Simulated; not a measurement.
`[CH3][Sb]([NH2])[SiH3]` + `[OH][GeH]([F])[SH]` → `[OH][GeH]([F])[S][SiH3]` + `[CH3][SbH][NH2]`  (cleavage of the Si–Sb bond)

Gas-phase electronic energies from the program, PBE0-D4/def2-TZVP geometries. CBS: MP2 limit from def2 TZ/QZ plus the TZ coupled-cluster correction, frozen cores. Elements past krypton have def2 core potentials. For Ge, Sb outer-core shells are correlated without core-valence functions, which leaves a few kJ/mol of doubt a bond. Scalar relativity is left out up to krypton. Each species was taken in one conformer, which may not be the lowest.

```json
{"species": "`[CH3][Sb]([NH2])[SiH3]`", "CCSD(T)/CBS(def2) energy (Eh)": "-626.66796"}
{"species": "`[OH][GeH]([F])[SH]`", "CCSD(T)/CBS(def2) energy (Eh)": "-2650.74902"}
{"species": "`[OH][GeH]([F])[S][SiH3]`", "CCSD(T)/CBS(def2) energy (Eh)": "-2941.05294"}
{"species": "`[CH3][SbH][NH2]`", "CCSD(T)/CBS(def2) energy (Eh)": "-336.37630"}
```

(1) Work out ΔE.

Largest T1 diagnostic among the species: 0.013.

## Answers

(1) ΔE = (-2941.05294) + (-336.37630) − (-626.66796) − (-2650.74902) = -0.01226 Eh = -32.2 kJ/mol.

In def2-TZVPP, CCSD(T) changes the Hartree–Fock value by +9.5 kJ/mol (the triples alone add +1.2 kJ/mol) and MP2 changes it by +7.2 kJ/mol. From PBE to PBE0 (25 % exact exchange), in def2-TZVPP and without D4, ΔE moves by −5.3 kJ/mol.

Wall-clock times of runs on species here (7 to 12 atoms): PBE0-D4/def2-TZVPP single point (4 runs), 3.2 to 4.9 s each; CCSD(T)/def2-TZVPP single point (4 runs), 2.1 to 5.7 min each. They ran on 2 to 4 threads of Arm Neoverse V1. The hosts were shared, so the times are rough. The program was a development build.
